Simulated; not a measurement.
Reactions of `ClC1C[SiH2][SiH2]1`.

Isolated molecules relaxed with PBE0-D4/def2-TZVP; ΔE leaves out vibrations. CCSD(T)/CBS adds triple-zeta CCSD(T) − MP2 to the extrapolated MP2 energy (def2 sets, frozen cores). This one scheme is used for every species, atoms too. Open shells (•) are unrestricted, without spin–orbit coupling. Spin–orbit coupling would lower the free atoms: a little for C, Cl, Si. Each species was taken in one conformer, which may not be the lowest.

Question: Order these by ΔE at CCSD(T)/CBS, lowest first. (Best estimate.)
A. `ClC1C[SiH2][SiH2]1` + NH₃ → `NC1C[SiH2][SiH2]1` + HCl
B. `ClC1C[SiH2][SiH2]1` → 2 C• + Cl• + 7 H• + 2 Si•
C. `ClC1C[SiH2][SiH2]1` → `C=C[SiH2][SiH2]Cl`
D. `ClC1C[SiH2][SiH2]1` + H₂O → `OC1C[SiH2][SiH2]1` + HCl

Answer: C (-1.24 eV), A (+0.20 eV), D (+0.40 eV), B (+42.11 eV).

Largest T1 diagnostic: 0.012, for `OC1C[SiH2][SiH2]1`.

Wall times of runs on species here: PBE0-D4/def2-TZVP vibrational analysis (6 runs), 0.8 s to 5.2 min each. They ran on 2 to 4 threads of various AMD EPYC and Arm Neoverse processors (where recorded). Some shared hosts; development build.
